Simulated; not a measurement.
The seaborgium ion Sg1.75+, 104.25 electrons, occupied as [Hg] 5f14 6p5.25 6d3 7s2 (fractional occupations, a model configuration).

All-electron calculation, scalar-relativistic Kohn-Sham, r2SCAN, spin-unpolarised, spherical densities, finite nucleus; meta-GGA in the generalised Kohn-Sham scheme; Fermi nuclear charge, rms radius 5.97 fm (estimated from 0.836 A^(1/3) + 0.57 fm). Program: a radial shooting solver on a logarithmic mesh with Libxc functionals.

Energy parts (hartree):
total: -40457.6324
kinetic: 51259.7352
electron-nucleus: -105704.8800
Hartree: 14600.7809
exchange-correlation: -613.2684

Orbitals (lengths in bohr, moments of r in powers of bohr; r(max) is where P^2 peaks):
orbital  occ.  eigenvalue (hartree)    r(max)   <1/r>      <r^2>      <r>
1s          2             -6096.365  0.006074   163.2  0.0001702  0.01087
2s          2             -1210.545   0.03812   38.59   0.002492  0.04557
2p          6             -943.5780   0.03432   29.10   0.002455  0.04465
3s          2             -320.3286    0.1093   13.95    0.01607   0.1183
3p          6             -248.2702    0.1160   11.36    0.01853   0.1262
3d         10             -199.1016   0.09582   10.31    0.01570   0.1160
4s          2             -89.24284    0.2424   6.107    0.07220   0.2529
4p          6             -65.81279    0.2664   5.123    0.08851   0.2792
4d         10             -46.98662    0.2690   4.600    0.09557   0.2884
4f         14             -28.73596    0.2286   4.249    0.08823   0.2763
5s          2             -22.22494    0.4887   2.846     0.2881   0.5077
5p          6             -14.62729    0.5522   2.380     0.3778   0.5804
5d         10              -7.96569    0.6104   2.020     0.4966   0.6618
5f         14              -1.83484    0.7016   1.530     0.8657   0.8555
6s          2              -4.09768    0.9993   1.248      1.300    1.079
6p       5.25              -2.20360     1.212  0.9622      2.053    1.353
6d          3              -0.72711     1.646  0.6347      4.636    2.008
7s          2              -0.77367     2.368  0.4804      7.726    2.633

The highest occupied level is 6d at -19.786 eV. The density falls to 0.001 e/bohr^3 at r = 4.23 bohr. Summed over all electrons, <r^2> = 65.86 bohr^2, which gives a Langevin (diamagnetic) susceptibility term of -52.2 x 10^-6 cm^3/mol.

Cost: the run behind this took 0.23 s on one thread (processor not recorded).
